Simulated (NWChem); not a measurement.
|  | SMILES | formula | geometry optimised at |
|---|---|---|---|
| A | [F][InH2] | InH2F | PBE-D3(BJ)/def2-SVP |
| B | C#CBO | C2H3BO | PBE0/def2-SVP |
| C | C=CI | C2H3I | PBE0/def2-SVP |
| D | [CH3][Cd][Cl] | CH3CdCl | PBE-D3(BJ)/def2-SVP |

Rank by static isotropic polarisability, lowest first, as NWChem gives it at Hartree-Fock/def2-SVPD; def2 core potentials past Kr. Flexible species stand in one conformer each, which need not be the lowest.

A (32.8 bohr³), B (39.1 bohr³), D (54.0 bohr³), C (59.8 bohr³)
